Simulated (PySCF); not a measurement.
Ground-state electric properties of a mixed set of molecules.

All values: CAM-B3LYP/def2-SVPD (PySCF) at PBE0-D3(BJ)/def2-SVP geometries, gas phase, one conformer each. Core orbitals are frozen in the response; Δα² is half the sum of the squared differences of the principal polarisabilities. The calculation is non-relativistic, for arsenic and selenium too.

**Question.** Rank by dipole moment, highest first.
A. `[CH2:1]=[CH:2][CH2:3][As:4]([CH3:5])[CH:6]([CH3:7])[CH3:8]` with C1–C2–C3–As4 100°, C2–C3–As4–C5 -57°, C3–As4–C6–C7 66°
B. `[CH2:1]=[CH:2][CH2:3][Si@H:4]1[CH2:5][CH2:6][SiH2:7][NH:8]1` with C1–C2–C3–Si4 99°, C2–C3–Si4–C5 58°, C3–Si4–C5–C6 148°, Si4–C5–C6–Si7 -36°, C5–C6–Si7–N8 29°, C6–Si7–N8–Si4 -10°
C. `[F:1][CH:2]([F:3])[C@@H:4]1[CH2:5][C@H:6]([F:7])[SiH2:8]1` with F1–C2–C4–C5 -69°, C2–C4–C5–C6 -93°, C4–C5–C6–F7 86°, C5–C6–Si8–C4 19°, C2–C4–Si8–C6 95°
D. `C[C@@H]1C[Si@@H]1C(F)(F)F`
E. `[CH2:1]=[C:2]([CH3:3])[CH2:4][CH2:5][SeH:6]` with C1–C2–C4–C5 107°, C2–C4–C5–Se6 176°, C4–C5–Se6–H 65°

**Answer.** C (3.21 D), D (2.44 D), E (1.29 D), A (0.81 D), B (0.34 D).

**Question.** Rank by vertical ionisation energy (ΔSCF), lowest first.
A. `FC(F)[C@@H]1C[C@H](F)[SiH2]1`
B. `C=CC[Si@H]1CC[SiH2]N1`
C. `C[C@@H]1C[Si@@H]1C(F)(F)F`
D. `CC(C=[Se])(C)C`

**Answer.** D (8.27 eV), B (8.82 eV), C (9.27 eV), A (10.52 eV).

**Question.** Rank by mean static polarisability, lowest first.
A. `C=CC[As](C)C(C)C`
B. `C[C@@H]1C[Si@@H]1C(F)(F)F`
C. `FC(F)[C@@H]1C[C@H](F)[SiH2]1`
D. `CC(C)(C)C=[Se]`
E. `C=CC[Si@H]1CC[SiH2]N1`

**Answer.** C (10.93 Å³), B (11.40 Å³), D (13.50 Å³), E (17.42 Å³), A (17.75 Å³).

All values together:

```csv
SMILES,formula,μ (D),HOMO (eV),LUMO (eV),α (Å³),Δα (Å³),electrons,α per electron (Å³),ΔSCF removal energy (eV)
C=CC[Si@H]1CC[SiH2]N1,C5H13NSi2,0.34,-8.19,1.12,17.42,7.20,78,0.223,8.82
C=CC[As](C)C(C)C,C7H15As,0.81,-7.63,1.03,17.75,4.38,90,0.197,8.27
C=C(C)CC[SeH],C5H10Se,1.29,-7.84,0.63,13.66,5.29,74,0.185,8.81
CC(C)(C)C=[Se],C5H10Se,2.52,-7.41,-1.21,13.50,5.31,74,0.182,8.27
C[C@@H]1C[Si@@H]1C(F)(F)F,C4H7F3Si,2.44,-8.50,0.91,11.40,2.90,72,0.158,9.27
FC(F)[C@@H]1C[C@H](F)[SiH2]1,C4H7F3Si,3.21,-9.69,0.74,10.93,1.64,72,0.152,10.52
```

Conformers: `[CH2:1]=[CH:2][CH2:3][Si@H:4]1[CH2:5][CH2:6][SiH2:7][NH:8]1` with C1–C2–C3–Si4 99°, C2–C3–Si4–C5 58°, C3–Si4–C5–C6 148°, Si4–C5–C6–Si7 -36°, C5–C6–Si7–N8 29°, C6–Si7–N8–Si4 -10°; `[CH2:1]=[CH:2][CH2:3][As:4]([CH3:5])[CH:6]([CH3:7])[CH3:8]` with C1–C2–C3–As4 100°, C2–C3–As4–C5 -57°, C3–As4–C6–C7 66°; `[CH2:1]=[C:2]([CH3:3])[CH2:4][CH2:5][SeH:6]` with C1–C2–C4–C5 107°, C2–C4–C5–Se6 176°, C4–C5–Se6–H 65°; `[F:1][CH:2]([F:3])[C@@H:4]1[CH2:5][C@H:6]([F:7])[SiH2:8]1` with F1–C2–C4–C5 -69°, C2–C4–C5–C6 -93°, C4–C5–C6–F7 86°, C5–C6–Si8–C4 19°, C2–C4–Si8–C6 95°.

**Question.** By how much does the ΔSCF value exceed −ε(HOMO) over the species that have both?

**Answer.** By 0.62 to 0.97 eV, 0.78 eV on average, over 6 species.

Cost: 6 timed runs behind this (TDDFT CAM-B3LYP/def2-SVPD; inputs of 15 to 23 atoms) took 2.1 to 5.6 min of wall time each (median 4.4 min), on one thread of Arm Neoverse N1 or Intel Xeon Platinum 8488C (where recorded). Some hosts were shared with other jobs, which can slow a run.
